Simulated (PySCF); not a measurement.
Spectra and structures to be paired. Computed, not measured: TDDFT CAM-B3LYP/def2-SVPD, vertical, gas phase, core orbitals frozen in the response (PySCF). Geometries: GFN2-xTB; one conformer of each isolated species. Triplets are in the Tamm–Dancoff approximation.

A. `P#CP` (CH2P2)
B. `Clc1cccs1` (C4H3ClS)
C. `C1CSC1` (C3H6S)
D. `FC(F)(F)c1cncnn1` (C4H2F3N3)
E. `ClC1=CC=CC=P1` (C5H4ClP)

Lowest singlet levels (six at most, fewer where fewer were computed) with oscillator strengths:

1. 338 nm (f 0.001); 290 nm (f 0.010); 275 nm (f 0.001); 203 nm (f 0.020); 198 nm (f 0.177); 191 nm (f 0.364); T1 3.02 eV
2. 267 nm (f 0.017); 247 nm (f 0.088); 237 nm (f 0.019); 211 nm (f 0.390); 209 nm (f 0.000); 201 nm (f 0.000); T1 3.07 eV
3. 228 nm (f 0.139); 209 nm (f 0.000); 209 nm (f 0.089); 198 nm (f 0.000); 196 nm (f 0.000); 188 nm (f 0.006); T1 3.57 eV
4. 273 nm (f 0.000); 210 nm (f 0.031); 202 nm (f 0.002); 187 nm (f 0.043); 176 nm (f 0.041); 169 nm (f 0.000); T1 4.08 eV
5. 390 nm (f 0.005); 325 nm (f 0.000); 225 nm (f 0.001); 211 nm (f 0.070); 204 nm (f 0.003); 202 nm (f 0.000); T1 2.44 eV

Task: Match each spectrum to its molecule.

Result: 1 = A, 2 = E, 3 = B, 4 = C, 5 = D.
- A: S1 at 3.66 eV, HOMO→LUMO (90%); Löwdin shares by element: HOMO phosphorus 60%, carbon 32%, hydrogen 4% or more; LUMO phosphorus 60%, carbon 32%; HOMO -8.28 and LUMO -0.56 eV; point group Cs.
- B: S1 at 5.44 eV, HOMO→LUMO (96%); Löwdin shares by element: HOMO carbon 60% or more, chlorine 20% (atoms not listed hold the other 20%); LUMO carbon 52% or more, sulfur 23% (atoms not listed hold the other 25%); HOMO -8.09 and LUMO 0.24 eV; point group Cs, 3 of its 6 listed states under f = 0.0005.
- C: S1 at 4.54 eV, HOMO→LUMO (89%); Löwdin shares by element: HOMO sulfur 70%, carbon 19% or more; LUMO sulfur 61%, carbon 19% or more (atoms not listed hold the other 20%); HOMO -7.62 and LUMO 0.87 eV; point group Cs, 2 of its 6 listed states under f = 0.0005.
- D: S1 at 3.18 eV, HOMO→LUMO (99%); Löwdin shares by element: HOMO nitrogen 78%, carbon 7% or more; LUMO nitrogen 65%, carbon 15% or more (atoms not listed hold the other 20%); HOMO -9.06 and LUMO -1.65 eV.
- E: S1 at 4.65 eV, HOMO→LUMO (40%), HOMO-1→LUMO (28%), HOMO→LUMO+1 (25%); Löwdin shares by element: HOMO carbon 33% or more, phosphorus 25%, chlorine 17% (atoms not listed hold the other 25%); LUMO carbon 46% or more, phosphorus 35% (atoms not listed hold the other 19%); HOMO -8.31 and LUMO -0.79 eV; point group Cs, 2 of its 6 listed states under f = 0.0005.
C and E have S1 within 0.12 eV of each other; their strongest listed levels stand at 6.61 eV (f 0.043) and 5.89 eV (f 0.390).

Cost: 5 timed runs behind this (TDDFT CAM-B3LYP/def2-SVPD; inputs of 5 to 12 atoms) took 9.6 to 78 s of wall time each (median 17 s), on one thread of Arm Neoverse V2 (where recorded). Some hosts were shared, so the times are rough.
